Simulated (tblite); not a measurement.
Species: C4H5BF2.
Numbering: `[CH2:1]=[CH:2]/[CH:3]=[CH:4]\[B:5]([F:6])[F:7]` (hydrogens: H8, H9 on C1; H10 on C2; H11 on C3; H12 on C4)

Computed with GFN2-xTB (tblite), gas phase: Langevin dynamics at 300 K from the optimised GFN2-xTB geometry, time step 0.5 fs, friction 0.01 fs⁻¹, 2000 steps. The instantaneous temperature is 2·E(kin)/(3Nk) with all 3N coordinates.

```csv
t (fs),T (K),E(pot) above start (eV),C1=C2 (Å),C2–C3 (Å),C3=C4 (Å),C4–B5 (Å),B5–F6 (Å),C1–H8 (Å),C1–C2–C3–C4 (°)
0,262,0.000,1.332,1.441,1.348,1.542,1.324,1.076,180
25,144,0.373,1.328,1.481,1.349,1.558,1.323,1.049,-176
50,202,0.439,1.323,1.463,1.313,1.558,1.325,1.110,-167
75,335,0.200,1.353,1.458,1.350,1.502,1.310,1.074,180
100,240,0.362,1.369,1.443,1.386,1.579,1.320,1.065,171
125,261,0.253,1.362,1.425,1.354,1.522,1.297,1.084,171
150,225,0.343,1.318,1.483,1.325,1.557,1.326,1.081,177
175,292,0.332,1.296,1.476,1.355,1.551,1.289,1.038,-171
200,311,0.267,1.327,1.390,1.378,1.564,1.325,1.096,-172
225,243,0.470,1.351,1.403,1.370,1.573,1.350,1.112,-175
250,210,0.375,1.343,1.465,1.319,1.537,1.356,1.063,175
275,227,0.297,1.331,1.485,1.326,1.576,1.374,1.060,175
300,276,0.283,1.293,1.465,1.348,1.517,1.329,1.095,-179
325,265,0.485,1.333,1.397,1.358,1.561,1.335,1.071,177
350,330,0.242,1.348,1.452,1.356,1.518,1.308,1.093,168
375,218,0.280,1.318,1.446,1.352,1.553,1.322,1.066,158
400,302,0.407,1.315,1.515,1.349,1.563,1.308,1.080,170
425,318,0.477,1.321,1.478,1.355,1.554,1.318,1.064,175
450,345,0.578,1.355,1.449,1.409,1.582,1.319,1.078,-167
475,291,0.484,1.342,1.378,1.369,1.545,1.344,1.048,-159
500,294,0.450,1.341,1.476,1.369,1.541,1.361,1.096,-166
525,279,0.525,1.353,1.427,1.314,1.529,1.376,1.075,-164
550,261,0.400,1.354,1.440,1.351,1.534,1.344,1.076,-165
575,310,0.359,1.339,1.448,1.359,1.497,1.356,1.054,-157
600,435,0.322,1.340,1.439,1.376,1.527,1.354,1.093,-161
625,424,0.328,1.329,1.437,1.349,1.557,1.320,1.065,-173
650,367,0.394,1.356,1.459,1.339,1.522,1.282,1.059,-178
675,336,0.587,1.335,1.416,1.355,1.622,1.314,1.096,179
700,545,0.482,1.323,1.486,1.324,1.531,1.313,1.137,178
725,363,0.723,1.322,1.526,1.375,1.532,1.393,1.046,173
750,346,0.393,1.336,1.453,1.342,1.485,1.310,1.078,163
775,297,0.528,1.334,1.461,1.360,1.637,1.351,1.093,173
800,318,0.383,1.336,1.497,1.346,1.493,1.362,1.048,-164
825,211,0.575,1.323,1.506,1.316,1.503,1.367,1.118,-157
850,303,0.300,1.354,1.408,1.336,1.521,1.367,1.089,-170
875,228,0.312,1.356,1.400,1.386,1.515,1.333,1.048,-173
900,242,0.363,1.307,1.421,1.404,1.545,1.341,1.097,179
925,239,0.379,1.299,1.444,1.303,1.513,1.323,1.060,170
950,215,0.281,1.341,1.438,1.316,1.575,1.329,1.091,171
975,266,0.411,1.371,1.481,1.380,1.529,1.332,1.087,180
1000,251,0.238,1.336,1.461,1.362,1.527,1.340,1.044,175
```

Question: From 500 fs on, how do temperature and potential energy compare with equipartition?

Answer: The mean temperature of these 21 frames is 311 K against the target 300 K, and the mean potential energy 0.42 eV against 30 × kT/2 = 0.39 eV for 30 classical harmonic modes. For 12 atoms in a canonical ensemble the temperature itself scatters by T·√(2/(3N)) = 71 K; here its standard deviation is 81 K. The whole run lasts only 10 friction times of 100 fs, so these averages carry a wide statistical error.

Question: What are the kinetic and total energies of the listed frame with the highest potential energy?

Answer: The one at 725 fs, 0.723 eV above the start. Its kinetic energy is 3NkT/2 = 0.564 eV at 363 K, so the sum is 1.29 eV; over the listed frames the sum runs from 0.41 to 1.33 eV, since the thermostat adds and removes energy.

Question: How much do the listed bonds fluctuate from 500 fs on?

Answer: 
| bond | at the start (Å) | mean (Å) | standard deviation (Å) |
| --- | --- | --- | --- |
| C1=C2 | 1.332 | 1.337 | 0.017 |
| C2–C3 | 1.441 | 1.454 | 0.032 |
| C3=C4 | 1.348 | 1.351 | 0.026 |
| C4–B5 | 1.542 | 1.535 | 0.037 |
| B5–F6 | 1.324 | 1.341 | 0.025 |
| C1–H8 | 1.076 | 1.079 | 0.024 |

The motion is classical and holds no zero-point motion.

The cost below is that of the whole dynamics run. Cost: about 23 s of CPU time on one thread; the machine was shared, so the figure is rough.
